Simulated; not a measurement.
`CN[SiH2][AsH2]` + `CCCO` → `O[SiH2][AsH2]` + `CCCNC`  (formal exchange of groups at the Si–N bond)

Program: an electronic-structure code. Geometries: PBE0-D4/def2-TZVP. ΔE: electronic, gas phase. CCSD(T)/CBS adds triple-zeta CCSD(T) − MP2 to the extrapolated MP2 energy (def2 sets, frozen cores). Functionals use def2-TZVPP. HSE06 is defined as in plane-wave codes. For As outer-core shells are correlated without core-valence functions, which leaves a few kJ/mol of doubt a bond. Scalar relativity is left out up to krypton. One conformer a species, not always the lowest.

(1) Is it downhill or uphill in electronic energy at CCSD(T)/CBS, and by how much? (Best estimate.)

(2) What do these levels give: BLYP-D4, r2SCAN0-D4, HSE06-D4, BHLYP-D4, RPA@PBE/def2-TZVPP, CCSD/def2-TZVPP? (Estimate.)

Largest T1 diagnostic among the species: 0.011.

Results:

(1) The program gave: Downhill: ΔE = -60.3 kJ/mol.

(2) Computed: BLYP-D4 -56.2, r2SCAN0-D4 -58.4, HSE06-D4 -55.2, BHLYP-D4 -58.3, RPA@PBE/def2-TZVPP -58.2, CCSD/def2-TZVPP -59.8 kJ/mol.

Leaving LDA and LC-ωPBE aside and taking each functional with its dispersion term where it has one, the values, not all of them listed here, spread over 6.4 kJ/mol, from B97M-V to PBE-D4. LDA lies −5.2 kJ/mol from PBE without D4. From BLYP to BHLYP (50 % exact exchange), in def2-TZVPP and without D4, ΔE moves by −4.4 kJ/mol. In def2-TZVPP, CCSD(T) changes the Hartree–Fock value by −3.5 kJ/mol (the triples alone add −0.1 kJ/mol) and MP2 changes it by −7.2 kJ/mol.

Wall-clock times of runs on species here (8 to 16 atoms): BLYP-D4/def2-TZVPP single point (4 runs), 1.9 to 2.5 s each; LC-wPBE/def2-TZVPP single point (3 runs), 2.3 to 3.2 s each; B97M-V/def2-TZVPP single point (4 runs), 6 to 12 s each; CCSD(T)/def2-TZVPP single point (4 runs), 58 s to 5.9 min each. They ran on 2 to 4 threads of various AMD EPYC, Arm Neoverse and Intel Xeon processors (where recorded). Some hosts were shared, so the times are rough. The program was a development build.
